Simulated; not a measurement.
Reactions of `N[SiH2]CS[SiH3]`.

Gas-phase electronic energies from the program, PBE0-D4/def2-TZVP geometries. CBS: MP2 limit from def2 TZ/QZ plus the TZ coupled-cluster correction, frozen cores. This one scheme is used for every species. Functionals use def2-TZVPP. B3LYP here is the variant with VWN-RPA as its local correlation; programs differ in this. Each species was taken in one conformer, which may not be the lowest.

```
                                                           reaction  MP2/CBS(def2) (kJ/mol)  r2SCAN-D4 (kJ/mol)  B3LYP-D4 (kJ/mol)  CCSD(T)/CBS(def2) (kJ/mol)
  `N[SiH2]CS[SiH3]` + disilane → `N[SiH2][SiH2][SiH3]` + `CS[SiH3]`                       8                  -4                  0                           2
                              `N[SiH2]CS[SiH3]` → `CS[SiH2][SiH2]N`                       8                  -3                 -2                           3
                             `N[SiH2]CS[SiH3]` → `CS[SiH](N)[SiH3]`                      -4                 -16                -14                         -10
    `N[SiH2]CS[SiH3]` + `[SiH3]Cl` → `N[SiH2]C[SiH2]Cl` + `[SiH3]S`                     -67                 -69                -64                         -68
                  `N[SiH2]CS[SiH3]` + H₂O → `OCS[SiH3]` + `N[SiH3]`                     103                  82                 82                          93
`N[SiH2]CS[SiH3]` + `N[SiH](N)O` → `N[SiH2]N[SiH](N)O` + `CS[SiH3]`                     -79                 -82                -83                         -79
                          `N[SiH2]CS[SiH3]` → `CS[SiH3]` + `N[SiH]`                     176                 167                148                         158
        `N[SiH2]CS[SiH3]` + silanol → `N[SiH2]O[SiH3]` + `CS[SiH3]`                    -124                -125               -128                        -125
            `N[SiH2]CS[SiH3]` + ethanol → `CCO[SiH2]N` + `CS[SiH3]`                    -110                -110               -112                        -110
                 `N[SiH2]CS[SiH3]` + HCl → `N[SiH2]CCl` + `[SiH3]S`                      22                  16                 15                          18
```

Largest T1 diagnostic: 0.015, for `N[SiH]`.

Wall times of runs on species here (2 to 15 atoms): PBE0-D4/def2-TZVPP single point (21 runs), 0.2 to 6 s each on 2 to 4 threads, plus one NVIDIA H100 GPU for 4 of the runs; r2SCAN-D4/def2-TZVPP single point (21 runs), 0.45 to 7.5 s each on 2 to 4 threads, plus one NVIDIA H100 GPU for 4 of the runs; CCSD(T)/def2-TZVPP single point (21 runs), 0.25 s to 6.5 min each on 2 to 4 threads, plus one NVIDIA H100 GPU for 4 of the runs; PBE0-D4/def2-TZVP vibrational analysis (14 runs), 0.8 s to 3 min each on 2 to 4 threads. They ran on various AMD EPYC, Arm Neoverse and Intel Xeon processors (where recorded). Some hosts and some GPUs were shared, and the program was a development build.
